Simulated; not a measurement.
A set of 12 reactions (group exchange), with CCSD(T)/CBS values in kJ/mol:

```tsv
reaction	ΔE
`[SeH][SiH2][SeH]` + `[F][InH][Cl]` → `[F][In]([Cl])[SeH]` + `[SiH3][SeH]`	-38.2
`FB(CCl)[SiH2]S` + `[SnH4]` → `Cl[CH2][SnH3]` + `FB[SiH2]S`	37.0
`C[Si]1(Cl)CS1` + CH₃OH → `OC[Si]1(Cl)CS1` + CH₄	7.1
`[CH3][SnH]([OH])[F]` + `CC(F)C(=N)O` → `[CH3][Sn]([OH])([OH])[F]` + `CC(F)C=N`	-58.2
`CO[SiH2][CH](F)[InH2]` + `CN1[SiH2][SiH2]1` → `[InH2][CH2]N1[SiH2][SiH2]1` + `CO[SiH2]CF`	38.2
`[SiH3]B1NC1[SeH]` + `CC` → `CC[SeH]` + `[SiH3]B1CN1`	11.9
`FB1[SiH2][Se]1` + `[AlH3]` → `[AlH2][B]1[SiH2][Se]1` + H–F	94.1
`F[SiH2]O[SiH2]Cl` + `C=C` → `C=C[SiH2]O[SiH2]F` + HCl	101.5
`N[SiH2]C(F)[TeH]` + `BC` → `CB[TeH]` + `N[SiH2]CF`	-101.5
`C[CH2][GeH]([SiH3])[Cl]` + `BCl` → `[SiH3][GeH]([Cl])[BH]Cl` + `CC`	-5.7
`C#C[O][GeH2][SiH3]` + CH₄ → `C#C[O][GeH2][CH3]` + SiH₄	20.7
`O[SiH2]C[SiH](O)F` + `OC(F)Cl` → `O[C@@H](F)[Si@H](O)F` + `O[SiH2]CCl`	82.6
```

Program: an electronic-structure code. Geometries: PBE0-D4/def2-TZVP. ΔE: electronic, gas phase. CBS: MP2 limit from def2 TZ/QZ plus the TZ coupled-cluster correction, frozen cores. This one scheme is used for every species. DFT in def2-TZVPP. B3LYP here is the variant with VWN-RPA as its local correlation; programs differ in this. Elements past krypton have def2 core potentials. For Ge, In, Se, Sn, Te outer-core shells are correlated without core-valence functions, which leaves a few kJ/mol of doubt a bond. Scalar relativity is left out up to krypton. Each species was taken in one conformer, which may not be the lowest. Close contacts that the SMILES don't draw, and that count in the energies: In···O 2.47 Å in `CO[SiH2][CH](F)[InH2]`.

(1) Give the mean, mean absolute and largest difference (level minus CCSD(T)/CBS, kJ/mol) for: PBE-D4, PBE0-D4, ωB97X-V, ωB97M-V, B2PLYP, B3LYP, HF/def2-TZVPP, MP2/def2-TZVPP, SCS-MP2/def2-TZVPP, CCSD/def2-TZVPP, HF/def2-QZVPP, MP2/def2-QZVPP, MP2/CBS(def2), CCSD/CBS(def2). (Estimate.)

The largest T1 diagnostic in the set is 0.016, for `[AlH2][B]1[SiH2][Se]1` (customary mark 0.02).

CCSD(T)/CBS is a level of theory with its own doubt, and the functionals carry their triple-zeta basis error, so these figures describe this set and don't rank the functionals.

## Answers

(1) The program gave:
| level | mean | mean absolute | largest |
| --- | --- | --- | --- |
| PBE-D4 | 2.7 | 7.6 | 19.0 |
| PBE0-D4 | 3.3 | 6.7 | 20.4 |
| ωB97X-V | 3.6 | 4.1 | 17.2 |
| ωB97M-V | 4.5 | 5.0 | 19.2 |
| B2PLYP | 1.1 | 4.1 | 18.6 |
| B3LYP | 1.3 | 5.9 | 25.2 |
| HF/def2-TZVPP | 1.9 | 10.0 | 33.7 |
| MP2/def2-TZVPP | 0.7 | 3.8 | 7.7 |
| SCS-MP2/def2-TZVPP | 0.2 | 3.5 | 11.4 |
| CCSD/def2-TZVPP | 0.3 | 3.6 | 7.9 |
| HF/def2-QZVPP | 1.9 | 10.2 | 34.4 |
| MP2/def2-QZVPP | 0.5 | 2.6 | 5.8 |
| MP2/CBS(def2) | 0.4 | 2.4 | 4.8 |
| CCSD/CBS(def2) | 0.0 | 1.5 | 3.8 |

Wall-clock times of runs on species here (2 to 14 atoms): PBE-D4/def2-TZVPP single point (46 runs), 0.2 to 29 s each on 2 to 4 threads, plus one NVIDIA H100 GPU for 5 of the runs; wB97X-V/def2-TZVPP single point (46 runs), 0.4 to 57 s each on 2 to 4 threads, plus one NVIDIA H100 GPU for 5 of the runs; MP2/def2-QZVPP single point (34 runs), 3.3 s to 1.9 min each on 2 to 4 threads, plus one NVIDIA H100 GPU for 6 of the runs; PBE0-D4/def2-TZVP vibrational analysis (35 runs), 1.2 s to 4 min each on 2 to 4 threads, plus one NVIDIA H100 GPU for 3 of the runs. They ran on various AMD EPYC, Arm Neoverse and Intel Xeon processors (where recorded). Some hosts and some GPUs were shared, and the program was a development build.
